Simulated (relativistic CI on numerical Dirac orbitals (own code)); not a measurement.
Slater and spin-orbit integrals, Rn³¹⁺

Calculated at this level of theory: Dirac-Coulomb-Breit CI, separate exchange-only KLI orbitals for each configuration, a model potential for QED, unscaled Slater integrals (own radial code, finite nucleus).

Slater integrals F^k, G^k are unscaled and averaged over j, outside the closed core [Ar] 3d10 4d10; ζ comes from projecting the Hamiltonian with its Breit term on Σ l·s of the shell.

- 4s2 4p6 4f9: F^2(4f,4f) = 287180, F^4(4f,4f) = 186760, F^6(4f,4f) = 136430, ζ(4f) = 18647 cm⁻¹; <r>(4f) = 0.3632, <r^2>(4f) = 0.1517 (bohr units).
- 4s2 4p6 4f8 5s: F^2(4f,4f) = 289760, F^4(4f,4f) = 188550, F^6(4f,4f) = 137770, ζ(4f) = 19023, G^3(4f,5s) = 40446 cm⁻¹; <r>(4f) = 0.3605, <r^2>(4f) = 0.1494, <r>(5s) = 0.6507, <r^2>(5s) = 0.472 (bohr units).
- 4s2 4p6 4f7 5s2: F^2(4f,4f) = 292520, F^4(4f,4f) = 190470, F^6(4f,4f) = 139210, ζ(4f) = 19403 cm⁻¹; <r>(4f) = 0.3576, <r^2>(4f) = 0.1469 (bohr units).

Averages of the first 7 configurations, taken without configuration mixing, which lowers the lowest level and can move excited configurations by several eV; other configurations of the list can lie among them:

| Configuration | Parity | States | Average energy above the lowest level (eV) |
| --- | --- | --- | --- |
| 4s2 4p6 4f9 | odd | 2002 | 29.3 |
| 4s2 4p6 4f8 5s | even | 6006 | 199.7 |
| 4s2 4p6 4f7 5s2 | odd | 3432 | 382.4 |
| 4s2 4p5 4f10 | odd | 6006 | 650.4 |
| 4s 4p6 4f10 | even | 2002 | 906.5 |
| 4s2 4p6 4f8 6s | even | 6006 | 593.2 |
| 4p6 4f11 | odd | 364 | 1786.9 |

Time and hardware: the calculation behind this needed 1.1 s of wall time on one thread (processor not recorded).
